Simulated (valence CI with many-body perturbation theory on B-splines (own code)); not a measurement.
## Energy levels of Lr71+

Calculated by relativistic CI+MBPT: four valence electrons over a frozen Dirac-Fock core [Ar] 3d10, radial functions for each j: 11 s, 11 p, 9 d, 7 f, 5 g, 2 h, 1 i, with the one-electron correlation potential Σ1, the two-electron term Σ2, the three-electron term Σ3, Breit, model QED; selected CI, second order for the rest (own B-spline code, finite nucleus).

The last digits are not significant, and no measured levels were compared; by estimate large intervals hold to a few tenths of a per cent, small ones and those within an open d or f shell to about a per cent.

Levels 46 to 72 of 72, with energies above the lowest level, (4s^2 4p1/2^2) J=0. "Leading %" is the weight of the configuration and term that name the level; weights of strongly mixed levels are sums over their largest components and can fall short. In the jj column 3d3/2^4 stands for four electrons in 3d with j = 3/2. Lifetimes count E1, E2, E3, M1 and M2 decay at the calculated energies, and are blank where another channel may lead or the interval is too uncertain; long ones can be off by a factor of two.

| No. | Configuration | Term | J | E (eV) | Leading % | Lifetime | g | Leading jj |
| --- | --- | --- | --- | --- | --- | --- | --- | --- |
| 46 | 4s 4p2 4d | 3D | 3 | 1620.3 | 25 | 66.5 fs | 1.128 | 4s 4p1/2 4p3/2 4d3/2 (98 %) |
| 47 | 4s 4p2 4d | 3D | 1 | 1621.6 | 21 | 64.5 fs | 1.232 | 4s 4p1/2 4p3/2 4d3/2 (99 %) |
| 48 | 4s 4p2 4d | 3D | 2 | 1623.8 | 30 | 51.4 fs | 1.346 | 4s 4p1/2 4p3/2 4d3/2 (95 %) |
| 49 | 4s 4p2 4d | 3D | 1 | 1625.1 | 38 | 65.7 fs | 1.207 | 4s 4p1/2 4p3/2 4d3/2 (99 %) |
| 50 | 4s 4p2 4d | 3G | 3 | 1625.3 | 29 | 66.8 fs | 1.069 | 4s 4p1/2 4p3/2 4d3/2 (98 %) |
| 51 | 4s 4p2 4d | 3D | 1 | 1646.1 | 38 | 33.5 fs | 0.997 | 4s 4p1/2 4p3/2 4d3/2 (98 %) |
| 52 | 4s 4p2 4d | 3F | 2 | 1648.6 | 31 | 34.0 fs | 0.995 | 4s 4p1/2 4p3/2 4d3/2 (90 %) |
| 53 | 4s 4p2 4d | 3P | 0 | 1650.4 | 69 | 37.7 fs |  | 4s 4p1/2 4p3/2 4d3/2 (84 %) |
| 54 | 4s 4p2 4d | 5D | 4 | 1694.7 | 46 | 14.3 ps | 1.380 | 4s 4p1/2 4p3/2 4d5/2 (100 %) |
| 55 | 4s 4p2 4d | 3G | 5 | 1711.4 | 63 | 23.7 ps | 1.260 | 4s 4p1/2 4p3/2 4d5/2 (99 %) |
| 56 | 4s 4p2 4d | 3P | 2 | 1712.3 | 35 | 352 fs | 1.362 | 4s 4p1/2 4p3/2 4d5/2 (98 %) |
| 57 | 4s2 4d2 | 3F | 2 | 1716.4 | 61 | 28.7 fs | 0.808 | 4s^2 4d3/2^2 (88 %) |
| 58 | 4s 4p2 4d | 3F | 3 | 1720.9 | 40 | 474 fs | 1.285 | 4s 4p1/2 4p3/2 4d5/2 (98 %) |
| 59 | 4s 4p2 4d | 3D | 3 | 1727.7 | 62 | 303 fs | 1.295 | 4s 4p1/2 4p3/2 4d5/2 (98 %) |
| 60 | 4s 4p2 4d | 3P | 1 | 1729.4 | 34 | 538 fs | 1.158 | 4s 4p1/2 4p3/2 4d5/2 (97 %) |
| 61 | 4s2 4d2 | 3P | 0 | 1731.5 | 58 | 27.6 fs |  | 4s^2 4d3/2^2 (90 %) |
| 62 | 4s 4p2 4d | 3F | 4 | 1731.7 | 39 | 414 fs | 1.157 | 4s 4p1/2 4p3/2 4d5/2 (96 %) |
| 63 | 4s 4p2 4d | 1D | 2 | 1733.6 | 34 | 217 fs | 1.089 | 4s 4p1/2 4p3/2 4d5/2 (94 %) |
| 64 | 4s 4p2 4d | 3D | 3 | 1738.6 | 42 | 83.3 fs | 1.235 | 4s 4p1/2 4p3/2 4d5/2 (98 %) |
| 65 | 4s 4p2 4d | 3F | 4 | 1741.6 | 57 | 130 fs | 1.173 | 4s 4p1/2 4p3/2 4d5/2 (94 %) |
| 66 | 4s 4p2 4d | 3D | 1 | 1743.4 | 38 | 178 fs | 0.933 | 4s 4p1/2 4p3/2 4d5/2 (96 %) |
| 67 | 4s 4p2 4d | 3S | 1 | 1753.0 | 29 | 174 fs | 1.323 | 4s 4p1/2 4p3/2 4d5/2 (97 %) |
| 68 | 4s 4p2 4d | 3P | 0 | 1753.6 | 51 | 282 fs |  | 4s 4p1/2 4p3/2 4d5/2 (94 %) |
| 69 | 4s 4p2 4d | 3D | 2 | 1755.1 | 39 | 102 fs | 1.161 | 4s 4p1/2 4p3/2 4d5/2 (95 %) |
| 70 | 4s 4p2 4d | 1F | 3 | 1756.9 | 45 | 97.2 fs | 1.063 | 4s 4p1/2 4p3/2 4d5/2 (95 %) |
| 71 | 4s 4p2 4d | 3P | 2 | 1759.6 | 43 | 78.4 fs | 1.180 | 4s 4p1/2 4p3/2 4d5/2 (96 %) |
| 72 | 4p3 4d | 3D° | 2 | 1799.8 | 29 | 224 fs | 1.027 | 4p1/2^2 4p3/2 4d3/2 (92 %) |

Timing: the run behind this needed 3.2 min on one thread of Arm Neoverse V2. The host was shared with other jobs.
